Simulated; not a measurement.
Species: H. Configuration: 1s1.

Method: Dirac Kohn-Sham, LDA (Slater exchange, Perdew-Zunger correlation), spin-unpolarised, spherical densities, finite nucleus; Gaussian nuclear charge, rms radius 0.8783 fm; computed with a radial shooting solver on a logarithmic mesh with Libxc functionals.

Energy parts (eV):
| part | energy |
|---|---|
| total | -12.134 |
| kinetic | 11.561 |
| electron-nucleus | -25.057 |
| Hartree | 7.695 |
| exchange-correlation | -6.333 |

Orbitals (lengths in bohr, moments of r in powers of bohr; <r^-3> diverges for s and p1/2; r(max) is where P^2 peaks):
1s1/2: occ. 1; eigenvalue (eV) -6.3583; r(max) 1.057; small-component weight 1.13e-05

The highest occupied level is 1s1/2 at -6.358 eV. Summed over all electrons, <r^2> = 3.816 bohr^2, which gives a Langevin (diamagnetic) susceptibility term of -3.02 x 10^-6 cm^3/mol.

Run time: the run behind this needed 0.03 s on one thread of Intel Xeon Platinum 8375C. The host was shared, so the time is rough.
